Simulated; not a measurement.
## Nudged elastic band run: Al

The input (input.yaml):

```yaml
crystal:
  lattice:
    - [5.727565, 0.0, 0.0]
    - [4.295674, 7.440325, 0.0]
    - [0.0, 0.0, 17.676537]
  atoms:
    - { symbol: Al, position: [0.1666667, 0.1111111, 0.0565722] }
    - { symbol: Al, position: [0.6666667, 0.1111111, 0.0565722] }
    - { symbol: Al, position: [0.1666667, 0.4444444, 0.0565722] }
    - { symbol: Al, position: [0.6666667, 0.4444444, 0.0565722] }
    - { symbol: Al, position: [0.1666667, 0.7777778, 0.0565722] }
    - { symbol: Al, position: [0.6666667, 0.7777778, 0.0565722] }
    - { symbol: Al, position: [-0.16916553, 0.22065529, 0.19032973] }
    - { symbol: Al, position: [0.33010606, 0.2186914, 0.19249528] }
    - { symbol: Al, position: [-0.16237299, 0.55402697, 0.18887735] }
    - { symbol: Al, position: [0.33519854, 0.55444598, 0.19095409] }
    - { symbol: Al, position: [-0.17009457, 0.88615472, 0.19272255] }
    - { symbol: Al, position: [0.33050768, 0.88720155, 0.19180649] }
    - { symbol: Al, position: [-0.04718088, 0.0200301, 0.32290758] }
    - { symbol: Al, position: [0.4819901, -0.00048799, 0.33074067] }
    - { symbol: Al, position: [0.00701788, 0.33395156, 0.32762621] }
    - { symbol: Al, position: [0.49309727, 0.33681361, 0.32689916] }
    - { symbol: Al, position: [0.0281891, 0.67165301, 0.33455844] }
    - { symbol: Al, position: [0.54456281, 0.64812256, 0.32177358] }
    - { symbol: Al, position: [0.28031481, 0.85415452, 0.43816212] }
basis:
  ecutwfc: 420.0
kpoints:
  mp_grid: { grid: [3, 2, 1] }
hamiltonian:
  xc: pbe
  pseudopotentials: { kind: paw, paw: { folder: soft_1 } }
scf:
  occupations: { method: gaussian, width: 0.05 }
  lower_state_search: "off"
neb:
  images: 5
  f_tol: 0.03
  initial_path: linear
  max_iterations: 31
  optimiser: fire
  constraints: [{ sites: [0, 1, 2, 3, 4, 5] }]
  final_atoms:
    - { symbol: Al, position: [0.1666667, 0.1111111, 0.0565722] }
    - { symbol: Al, position: [0.6666667, 0.1111111, 0.0565722] }
    - { symbol: Al, position: [0.1666667, 0.4444444, 0.0565722] }
    - { symbol: Al, position: [0.6666667, 0.4444444, 0.0565722] }
    - { symbol: Al, position: [0.1666667, 0.7777778, 0.0565722] }
    - { symbol: Al, position: [0.6666667, 0.7777778, 0.0565722] }
    - { symbol: Al, position: [-0.17009459, 0.21948806, 0.19272255] }
    - { symbol: Al, position: [0.33050766, 0.22053489, 0.19180649] }
    - { symbol: Al, position: [-0.16916555, 0.55398863, 0.19032973] }
    - { symbol: Al, position: [0.33010604, 0.55202474, 0.19249528] }
    - { symbol: Al, position: [-0.16237301, 0.88736031, 0.18887735] }
    - { symbol: Al, position: [0.33519852, 0.88777932, 0.19095409] }
    - { symbol: Al, position: [0.02818908, 0.00498635, 0.33455844] }
    - { symbol: Al, position: [0.54456279, -0.0185441, 0.32177358] }
    - { symbol: Al, position: [-0.0471809, 0.35336344, 0.32290758] }
    - { symbol: Al, position: [0.48199008, 0.33284535, 0.33074067] }
    - { symbol: Al, position: [0.00701786, 0.6672849, 0.32762621] }
    - { symbol: Al, position: [0.49309725, 0.67014695, 0.32689916] }
    - { symbol: Al, position: [0.28031479, 1.18748786, 0.43816212] }
  order_check: true
```

Launched with:

```bash
$ dft run input.yaml --threads 1 --pin off --max-ram 3072MiB --backend cpu --events-out ev --progress --plain --runs-dir out
```

Output, in part (warnings, iteration lines):

```
NEB end point (image 0): max|allowed force component| = 1.079e-2 eV/Å (the criterion of neb.relax_end_points is 1.000e-2)
NEB end point (image 6): max|allowed force component| = 1.079e-2 eV/Å (the criterion of neb.relax_end_points is 1.000e-2)
NEB iter   1: max|band force component| = 1.914e0 eV/Å  barrier→ = 0.4991 eV  barrier← = 0.4991 eV  Δτ_max = 0.0330 Å  (68 SCF iters)
NEB iter   2: max|band force component| = 1.370e0 eV/Å  barrier→ = 0.3729 eV  barrier← = 0.3729 eV  Δτ_max = 0.0564 Å  (30 SCF iters)
NEB iter   3: max|band force component| = 6.126e-1 eV/Å  barrier→ = 0.2378 eV  barrier← = 0.2378 eV  Δτ_max = 0.0654 Å  (34 SCF iters)
NEB iter   4: max|band force component| = 2.928e-1 eV/Å  barrier→ = 0.1800 eV  barrier← = 0.1800 eV  CI = image 3  Δτ_max = 0.0559 Å  (35 SCF iters)
NEB iter   5: max|band force component| = 5.289e-1 eV/Å  barrier→ = 0.1906 eV  barrier← = 0.1906 eV  CI = image 3  Δτ_max = 0.0025 Å  (36 SCF iters)
NEB iter   6: max|band force component| = 5.079e-1 eV/Å  barrier→ = 0.1869 eV  barrier← = 0.1869 eV  CI = image 3  Δτ_max = 0.0049 Å  (20 SCF iters)
NEB iter   7: max|band force component| = 4.666e-1 eV/Å  barrier→ = 0.1800 eV  barrier← = 0.1800 eV  CI = image 3  Δτ_max = 0.0071 Å  (24 SCF iters)
NEB iter   8: max|band force component| = 4.072e-1 eV/Å  barrier→ = 0.1707 eV  barrier← = 0.1707 eV  CI = image 3  Δτ_max = 0.0090 Å  (26 SCF iters)
NEB iter   9: max|band force component| = 3.325e-1 eV/Å  barrier→ = 0.1603 eV  barrier← = 0.1603 eV  CI = image 3  Δτ_max = 0.0106 Å  (28 SCF iters)
NEB iter  10: max|band force component| = 2.550e-1 eV/Å  barrier→ = 0.1500 eV  barrier← = 0.1500 eV  CI = image 3  Δτ_max = 0.0116 Å  (28 SCF iters)
NEB iter  11: max|band force component| = 1.909e-1 eV/Å  barrier→ = 0.1408 eV  barrier← = 0.1408 eV  CI = image 3  Δτ_max = 0.0132 Å  (29 SCF iters)
NEB iter  12: max|band force component| = 1.631e-1 eV/Å  barrier→ = 0.1328 eV  barrier← = 0.1328 eV  CI = image 3  Δτ_max = 0.0138 Å  (29 SCF iters)
NEB iter  13: max|band force component| = 1.611e-1 eV/Å  barrier→ = 0.1268 eV  barrier← = 0.1268 eV  CI = image 3  Δτ_max = 0.0128 Å  (29 SCF iters)
NEB iter  14: max|band force component| = 2.004e-1 eV/Å  barrier→ = 0.1226 eV  barrier← = 0.1226 eV  CI = image 3  Δτ_max = 0.0140 Å  (30 SCF iters)
NEB iter  15: max|band force component| = 2.770e-1 eV/Å  barrier→ = 0.1184 eV  barrier← = 0.1184 eV  CI = image 3  Δτ_max = 0.0156 Å  (30 SCF iters)
NEB iter  16: max|band force component| = 3.042e-1 eV/Å  barrier→ = 0.1119 eV  barrier← = 0.1119 eV  CI = image 3  Δτ_max = 0.0179 Å  (30 SCF iters)
NEB iter  17: max|band force component| = 2.673e-1 eV/Å  barrier→ = 0.1022 eV  barrier← = 0.1022 eV  CI = image 3  Δτ_max = 0.0219 Å  (30 SCF iters)
NEB iter  18: max|band force component| = 1.627e-1 eV/Å  barrier→ = 0.0914 eV  barrier← = 0.0914 eV  CI = image 3  Δτ_max = 0.0267 Å  (30 SCF iters)
NEB iter  19: max|band force component| = 8.684e-2 eV/Å  barrier→ = 0.0847 eV  barrier← = 0.0847 eV  CI = image 3  Δτ_max = 0.0310 Å  (30 SCF iters)
NEB iter  20: max|band force component| = 1.585e-1 eV/Å  barrier→ = 0.0852 eV  barrier← = 0.0852 eV  CI = image 3  Δτ_max = 0.0009 Å  (31 SCF iters)
NEB iter  21: max|band force component| = 1.516e-1 eV/Å  barrier→ = 0.0847 eV  barrier← = 0.0847 eV  CI = image 3  Δτ_max = 0.0018 Å  (18 SCF iters)
NEB iter  22: max|band force component| = 1.382e-1 eV/Å  barrier→ = 0.0839 eV  barrier← = 0.0839 eV  CI = image 3  Δτ_max = 0.0026 Å  (19 SCF iters)
NEB iter  23: max|band force component| = 1.191e-1 eV/Å  barrier→ = 0.0828 eV  barrier← = 0.0828 eV  CI = image 3  Δτ_max = 0.0033 Å  (22 SCF iters)
NEB iter  24: max|band force component| = 9.549e-2 eV/Å  barrier→ = 0.0818 eV  barrier← = 0.0818 eV  CI = image 3  Δτ_max = 0.0038 Å  (24 SCF iters)
NEB iter  25: max|band force component| = 6.902e-2 eV/Å  barrier→ = 0.0809 eV  barrier← = 0.0809 eV  CI = image 3  Δτ_max = 0.0042 Å  (25 SCF iters)
NEB iter  26: max|band force component| = 6.432e-2 eV/Å  barrier→ = 0.0804 eV  barrier← = 0.0804 eV  CI = image 3  Δτ_max = 0.0047 Å  (25 SCF iters)
NEB iter  27: max|band force component| = 6.755e-2 eV/Å  barrier→ = 0.0802 eV  barrier← = 0.0802 eV  CI = image 3  Δτ_max = 0.0048 Å  (25 SCF iters)
NEB iter  28: max|band force component| = 6.923e-2 eV/Å  barrier→ = 0.0801 eV  barrier← = 0.0801 eV  CI = image 3  Δτ_max = 0.0006 Å  (25 SCF iters)
NEB iter  29: max|band force component| = 6.816e-2 eV/Å  barrier→ = 0.0799 eV  barrier← = 0.0799 eV  CI = image 3  Δτ_max = 0.0012 Å  (15 SCF iters)
NEB iter  30: max|band force component| = 6.613e-2 eV/Å  barrier→ = 0.0797 eV  barrier← = 0.0797 eV  CI = image 3  Δτ_max = 0.0017 Å  (18 SCF iters)
NEB iter  31: max|band force component| = 6.332e-2 eV/Å  barrier→ = 0.0794 eV  barrier← = 0.0794 eV  CI = image 3  Δτ_max = 0.0023 Å  (18 SCF iters)
Error: NEB band did not converge after 31 iterations: max|band force component| = 6.33e-2 eV/Å (threshold 3.0e-2); raise `neb.max_iterations` in a new run, which can start from the last band evaluated (`neb.initial_path`, with `crystal.atoms` and `neb.final_atoms` set to its first and last images), …
```

It did not converge within its limit. The band didn't meet its force threshold, so its energies are provisional: the largest band force was still 0.06 eV/Å, and over the last iterations the top stayed at 0.08 eV. Limits of this set-up: coarse k mesh, thin slab, slab without dipole correction.

Final band (atoms are numbered from 1 in the order of the input):

```csv
image,path coordinate (Å),energy (eV),Al18–Al19 (Å),Al13–Al18 (Å),Al15–Al19 (Å)
0,0.00,0.000,2.64,3.30,4.10
1,0.55,0.008,2.70,3.11,3.80
2,1.10,0.050,2.88,2.93,3.35
3,1.64,0.079,3.29,2.84,2.93
4,2.18,0.062,3.75,2.82,2.74
5,2.72,0.029,4.09,2.79,2.66
6,3.26,0.000,4.44,2.78,2.65
```

The run took 20 min on 1 thread of Arm Neoverse V2 (shared host), peak memory 1 GiB.
